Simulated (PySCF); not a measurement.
Compound: C₂H₇Al₂Cl₃.
SMILES: `C[CH2][Al-]1([Cl])[Cl+][AlH2-][Cl+]1`

The closed-shell SCF was solved with PySCF and density fitting under several settings on one GFN2-xTB geometry (grid level 2 and gas phase unless stated).

```csv
settings,basis functions,SCF cycles,E (Eh),HOMO (eV),LUMO (eV),dipole (D)
PBE0/pcSseg-1,189,12,-1945.2431,-8.16,-0.49,1.46
PBE0/def2-SVPD,225,12,-1944.7169,-8.07,-0.54,1.36
"X3LYP/STO-3G, fitting basis def2-qzvpp-jkfit, damping 0.3 at the start, DIIS from the seventh cycle",62,10,-1924.1236,-6.16,3.44,2.05
HF/6-31G,97,9,-1942.1178,-11.37,2.11,2.53
"BHandHLYP/6-31++G**, IEF-PCM tetrahydrofuran, fitting basis def2-universal-jkfit, start guess huckel",188,10,-1945.9938,-8.98,0.32,1.70
"CAM-B3LYP/def2-SVPD, level shift 0.1 Eh, energy threshold 1e-08 Eh",225,9,-1945.4907,-9.42,0.34,1.33
```

Estimate the rows for these settings: (1) revPBE/MINI, level shift 0.2 Eh, energy threshold 1e-06 Eh; (2) PBE0/6-31G*, IEF-PCM benzene, damping 0.1 at the start, DIIS from the seventh cycle; (3) KT2/pcSseg-0.

```tsv
settings	basis functions	SCF cycles	E (Eh)	HOMO (eV)	LUMO (eV)	dipole (D)
revPBE/MINI, level shift 0.2 Eh, energy threshold 1e-06 Eh	62	7	-1935.5081	-8.49	-2.28	1.59
PBE0/6-31G*, IEF-PCM benzene, damping 0.1 at the start, DIIS from the seventh cycle	132	13	-1945.2373	-7.86	-0.22	1.71
KT2/pcSseg-0	97	14	-1959.8714	-7.35	-1.55	1.99
```

Over all rows, what range does the HOMO–LUMO gap span?

From 5.80 eV (KT2/pcSseg-0) to 13.48 eV (HF/6-31G). The functional of the narrowest has no exact exchange, that of the widest 100 % exact exchange.

And the dipole moment?

From 1.33 D (CAM-B3LYP/def2-SVPD, level shift 0.1 Eh, energy threshold 1e-08 Eh) to 2.53 D (HF/6-31G); the largest is 1.90 times the smallest, and the median is 1.70 D.

Compare two rows with the functional PBE0: PBE0/pcSseg-1 and PBE0/def2-SVPD. Which energy is lower, and by how much?

PBE0/pcSseg-1 (189 functions) lies 0.5262 Eh or 330 kcal/mol below PBE0/def2-SVPD (225 functions). The smaller set gives the lower energy; the two sets aren't nested, so the variational bound doesn't order them by size.

Cycle counts include a coarse-grid stage where the run had one. All basis functions are spherical, in the Pople sets too. KT2 was designed for NMR shieldings or shifts; total energies of different functionals aren't comparable. Geometry: GFN2-xTB, one conformer.

Shape of the structure used: `[CH3:1][CH2:2][Al-:3]1([Cl:4])[Cl+:5][AlH2-:6][Cl+:7]1`: C1–C2–Al3–Cl4 169°.

Time and hardware: 9 timed runs behind this (inputs of 14 atoms) took 6.1 to 45 s of wall time each (median 20 s), on one thread of Arm Neoverse V1. For example: HF/6-31G NMR shielding, 6.1 s; X3LYP/STO-3G indirect spin-spin coupling, 6.3 s; TDDFT KT2/pcSseg-0, 14 s; PBE0/6-31G* NMR shielding, 20 s; TDDFT BHandHLYP/6-31++G**, 35 s; TDDFT PBE0/def2-SVPD, 37 s. This isn't a like-for-like benchmark. The hosts were shared, so the times are rough.
